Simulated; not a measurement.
Results of a calculation; reference values are marked as such.
All-electron atom: Hs3+ in [Rn] 5f14 6d4 7s1.

Code: a radial shooting solver on a logarithmic mesh with Libxc functionals. Model: Dirac Kohn-Sham, LDA (Slater exchange, Perdew-Wang correlation), spin-unpolarised, spherical densities, point nucleus; open shells fill j = l - 1/2 first.

Energy parts (hartree):
total: -42941.9198
kinetic: 59948.9748
electron-nucleus: -117630.2324
Hartree: 15371.8135
exchange-correlation: -632.4758

Orbitals (lengths in bohr, moments of r in powers of bohr; <r^-3> diverges for s and p1/2; r(90%) holds 90 % of the orbital's charge):
1s1/2: occ. 2; eigenvalue (hartree) -6409.101; r(90%) 0.0198; <r^4> 7.732e-08
2s1/2: occ. 2; eigenvalue (hartree) -1280.292; r(90%) 0.0692; <r^4> 9.540e-06
2p1/2: occ. 2; eigenvalue (hartree) -1239.190; r(90%) 0.0589; <r^4> 5.145e-06
2p3/2: occ. 4; eigenvalue (hartree) -913.6888; r(90%) 0.0759; <r^-3> 64300; <r^4> 0.00001387
3s1/2: occ. 2; eigenvalue (hartree) -339.8783; r(90%) 0.169; <r^4> 0.0003429
3p1/2: occ. 2; eigenvalue (hartree) -321.5553; r(90%) 0.161; <r^4> 0.0002821
3p3/2: occ. 4; eigenvalue (hartree) -243.4764; r(90%) 0.193; <r^-3> 17160; <r^4> 0.0005768
3d3/2: occ. 4; eigenvalue (hartree) -217.0583; r(90%) 0.171; <r^-3> 3102; <r^4> 0.0003498
3d5/2: occ. 6; eigenvalue (hartree) -203.1671; r(90%) 0.179; <r^-3> 2131; <r^4> 0.0004212
4s1/2: occ. 2; eigenvalue (hartree) -95.59978; r(90%) 0.350; <r^4> 0.006517
4p1/2: occ. 2; eigenvalue (hartree) -87.05634; r(90%) 0.349; <r^4> 0.006391
4p3/2: occ. 4; eigenvalue (hartree) -65.13549; r(90%) 0.407; <r^-3> 4934; <r^4> 0.01189
4d3/2: occ. 4; eigenvalue (hartree) -52.44647; r(90%) 0.405; <r^-3> 867.0; <r^4> 0.01143
4d5/2: occ. 6; eigenvalue (hartree) -48.78953; r(90%) 0.421; <r^-3> 575.0; <r^4> 0.01333
4f5/2: occ. 6; eigenvalue (hartree) -32.08201; r(90%) 0.405; <r^-3> 154.4; <r^4> 0.01130
4f7/2: occ. 8; eigenvalue (hartree) -31.02295; r(90%) 0.413; <r^-3> 140.8; <r^4> 0.01214
5s1/2: occ. 2; eigenvalue (hartree) -24.56884; r(90%) 0.685; <r^4> 0.09773
5p1/2: occ. 2; eigenvalue (hartree) -20.89642; r(90%) 0.706; <r^4> 0.1094
5p3/2: occ. 4; eigenvalue (hartree) -14.78625; r(90%) 0.826; <r^-3> 1365; <r^4> 0.2054
5d3/2: occ. 4; eigenvalue (hartree) -9.61782; r(90%) 0.900; <r^-3> 213.0; <r^4> 0.2856
5d5/2: occ. 6; eigenvalue (hartree) -8.74135; r(90%) 0.939; <r^-3> 138.0; <r^4> 0.3384
5f5/2: occ. 6; eigenvalue (hartree) -2.78105; r(90%) 1.21; <r^-3> 25.14; <r^4> 0.9566
5f7/2: occ. 8; eigenvalue (hartree) -2.61546; r(90%) 1.24; <r^-3> 22.39; <r^4> 1.069
6s1/2: occ. 2; eigenvalue (hartree) -4.99169; r(90%) 1.44; <r^4> 1.925
6p1/2: occ. 2; eigenvalue (hartree) -3.76673; r(90%) 1.58; <r^4> 2.734
6p3/2: occ. 4; eigenvalue (hartree) -2.62218; r(90%) 1.93; <r^-3> 239.0; <r^4> 6.036
6d3/2: occ. 4; eigenvalue (hartree) -1.29453; r(90%) 2.61; <r^-3> 22.77; <r^4> 19.79
6d5/2: occ. 0; eigenvalue (hartree) -1.20366; r(90%) 2.76; <r^-3> 14.09; <r^4> 24.52
6f5/2: occ. 0; eigenvalue (hartree) -0.39730; r(90%) 5.83; <r^-3> 0.5121; <r^4> 479.7
6f7/2: occ. 0; eigenvalue (hartree) -0.39401; r(90%) 5.89; <r^-3> 0.4790; <r^4> 500.5
7s1/2: occ. 1; eigenvalue (hartree) -1.23233; r(90%) 3.36; <r^4> 55.61
7p1/2: occ. 0; eigenvalue (hartree) -0.94456; r(90%) 3.86; <r^4> 96.40
7p3/2: occ. 0; eigenvalue (hartree) -0.77044; r(90%) 4.53; <r^-3> 39.26; <r^4> 182.7

The highest occupied level is 7s1/2 at -33.533 eV. The density falls to 0.001 e/bohr^3 at r = 3.74 bohr.

Time and hardware: the run behind this needed 0.23 s on one thread of Arm Neoverse V2. The host was shared, so the time is rough.
